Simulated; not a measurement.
All-electron atom: a nucleus of charge 96.1 with 96 electrons in [Rn] 5f7 6d1 7s2. All-electron calculation, Dirac Kohn-Sham, PBE, spin-unpolarised, spherical densities, finite nucleus; open shells fill j = l - 1/2 first; Fermi nuclear charge, rms radius 5.82 fm (estimated from 0.836 A^(1/3) + 0.57 fm). Program: a radial shooting solver on a logarithmic mesh with Libxc functionals.

Unscreened Slater integrals over Kohn-Sham orbitals (cm^-1). Large and small components are both included. Empty in this configuration: 6d5/2.

\begin{tabular}{lr}
integral & value \\ \hline
F0(6d3/2,6d3/2) & 67049 \\
F2(6d3/2,6d3/2) & 33636 \\
F0(6d3/2,7s1/2) & 57373 \\
G2(6d3/2,7s1/2) & 22454 \\
F0(6d3/2,5f7/2) & 85924 \\
F2(6d3/2,5f7/2) & 26376 \\
G3(6d3/2,5f7/2) & 11648 \\
G5(6d3/2,5f7/2) & 8608.4 \\
F0(6d3/2,5f5/2) & 86306 \\
F2(6d3/2,5f5/2) & 25723 \\
G1(6d3/2,5f5/2) & 14999 \\
G3(6d3/2,5f5/2) & 10866 \\
F0(6d3/2,6d5/2) & 64231 \\
F2(6d3/2,6d5/2) & 31968 \\
G2(6d3/2,6d5/2) & 31867 \\
G4(6d3/2,6d5/2) & 20570 \\
F0(7s1/2,7s1/2) & 52250 \\
F0(7s1/2,5f7/2) & 66357 \\
G3(7s1/2,5f7/2) & 3833.5 \\
F0(7s1/2,5f5/2) & 66536 \\
G3(7s1/2,5f5/2) & 3549.7 \\
F0(7s1/2,6d5/2) & 55731 \\
G2(7s1/2,6d5/2) & 23584 \\
F0(5f7/2,5f7/2) & 160970 \\
F2(5f7/2,5f7/2) & 78767 \\
F4(5f7/2,5f7/2) & 51046 \\
F6(5f7/2,5f7/2) & 37342 \\
F0(5f7/2,5f5/2) & 163470 \\
F2(5f7/2,5f5/2) & 80117 \\
F4(5f7/2,5f5/2) & 51968 \\
G2(5f7/2,5f5/2) & 80007 \\
G4(5f7/2,5f5/2) & 51910 \\
G6(5f7/2,5f5/2) & 37995 \\
F0(5f7/2,6d5/2) & 80186 \\
F2(5f7/2,6d5/2) & 22891 \\
F4(5f7/2,6d5/2) & 11650 \\
G1(5f7/2,6d5/2) & 13231 \\
G3(5f7/2,6d5/2) & 9522.0 \\
G5(5f7/2,6d5/2) & 7059.9 \\
F0(5f5/2,5f5/2) & 166080 \\
F2(5f5/2,5f5/2) & 81590 \\
F4(5f5/2,5f5/2) & 52987 \\
F0(5f5/2,6d5/2) & 80500 \\
F2(5f5/2,6d5/2) & 22266 \\
F4(5f5/2,6d5/2) & 11158 \\
G1(5f5/2,6d5/2) & 12024 \\
G3(5f5/2,6d5/2) & 8829.1 \\
G5(5f5/2,6d5/2) & 6591.9 \\
F0(6d5/2,6d5/2) & 61729 \\
F2(6d5/2,6d5/2) & 30691 \\
F4(6d5/2,6d5/2) & 19759 \\
\end{tabular}

The calculation behind this needed 0.16 s of wall time on one thread (processor not recorded).
